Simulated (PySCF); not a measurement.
# Spinor energies of Db⁸⁹⁺ (dubnium, charge +89)

Start: [Ne] 3s2 3p4; 3p1/2 filled at m_j = -1/2, +1/2; 3p3/2 filled at m_j = +1/2, +3/2. Calculated with PySCF 2.14 in an uncontracted even-tempered set (17 s from 41 bohr⁻², ratio 2.4; 15 p from 53 bohr⁻², ratio 2.4; 4 d from 180 bohr⁻², ratio 2.6; 4 f from 270 bohr⁻², ratio 2.6): generalised Hartree-Fock with the X2C-1e Hamiltonian and a Gaussian nucleus; one run each with spin-orbit coupling (SO) switched off, then screened by Boettger's factors.

```csv
spinor shell,electrons,"ε, spin-free (eV)","ε, screened SO (eV)",weight of nominal j (screened SO),"rms radius, screened SO (bohr)"
1s1/2,2,-170979.0,-170770.2,1.000,0.0122
2s1/2,2,-40864.3,-40792.4,1.000,0.0495
2p1/2,2,-34030.9,-39876.0,1.000,0.0408
3s1/2,2,-16152.2,-16128.8,1.000,0.122
3p1/2,2,-14226.1,-15783.1,1.000,0.114
3p3/2,2,-14226.1,-13704.0,1.000,0.132
```

Problem. Where does 2p3/2 lie, and what is the 2p spin-orbit splitting (screened SO)?

Solution. At -32177.2 eV, 7698.8 eV above 2p1/2.

| quantity | spin-free | screened SO |
| --- | --- | --- |
| E (hartree) | -28185.82638 | -28434.20898 |
| M_J | 2 | 2 |
| ⟨J²⟩ | 6.000 | 6.000 |
| ⟨L²⟩ | 2.000 | 3.509 |
| ⟨S²⟩ | 2.000 | 1.537 |

Each row is a mean over spinors that exchange with the open shell spreads, by up to 58.532 eV (3s1/2).

Breit and QED terms are absent; they matter most for the inner s and p1/2 levels.

Densities and radii are taken from the X2C orbitals without a picture-change correction, which distorts them close to the nucleus.

Without spin-orbit coupling the j labels of p, d and f shells carry no meaning; the spin-free column gives the mean over the occupied spinors of each nl shell.

Run times: of two timed runs behind this, the shorter took 5 s of wall time and the longer 9.6 s, on one thread of Arm Neoverse V1. The hosts were shared with other jobs, which can slow a run. Work shared with other runs, such as the integrals, isn't counted.
